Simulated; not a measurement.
Neutral livermorium, configuration [Rn] 5f14 6d10 7s2 7p4 (a chosen configuration; the ground configuration is not known). Method: scalar-relativistic Kohn-Sham, r2SCAN, spin-unpolarised, spherical densities, finite nucleus; meta-GGA in the generalised Kohn-Sham scheme; Fermi nuclear charge, rms radius 6.12 fm (estimated from 0.836 A^(1/3) + 0.57 fm); computed with a radial shooting solver on a logarithmic mesh with Libxc functionals.

Normalised radial functions P(r) = r R(r), r in bohr:

```
   r/bohr * 5f, o 6p, + 6d (the largest magnitude, 1.32, reaches the edge; | marks zero, & curves that meet)
0.0004332                             &
0.0005966                             &
0.0008216                             &
 0.001131                             &
 0.001546                             &
 0.002129                             &
 0.002932                             &o
 0.004037                             &o
  0.00556                             & o
 0.007656                             &  o
  0.01054                             &   o
  0.01452                             *+   o
  0.01984                             *+   o
  0.02732                             * +  o
  0.03762                             |*o +
  0.05181                          o  |  * +
  0.07135                      o      |    +*
  0.09825                        o    | +        *
   0.1353                          +  |  o            *
   0.1863                      +      |         o     *
   0.2546                          +  |  o  *
   0.3506                * o          |      +
   0.4828  *                o         |         +
   0.6648  *                         +|         o
   0.9156            * +              |                       o
    1.261         +            *      |                  o
    1.736              +            * |       o
    2.391                      +      * o
    3.267                           + &
    4.499                             &
    6.195                             &
    8.532                             &
```

5f: eigenvalue -127.75 eV, 1 radial node at r = 0.284 bohr, <r> = 0.640 bohr, 90 % of the charge inside 0.955 bohr. 6p: eigenvalue -96.480 eV, 4 radial nodes at r = 0.0431, 0.122, 0.271, 0.576 bohr, <r> = 1.05 bohr, 90 % of the charge inside 1.49 bohr. 6d: eigenvalue -27.201 eV, 3 radial nodes at r = 0.113, 0.285, 0.657 bohr, <r> = 1.41 bohr, 90 % of the charge inside 2.06 bohr.

The run behind this needed 0.23 s (wall time) on one thread (processor not recorded).
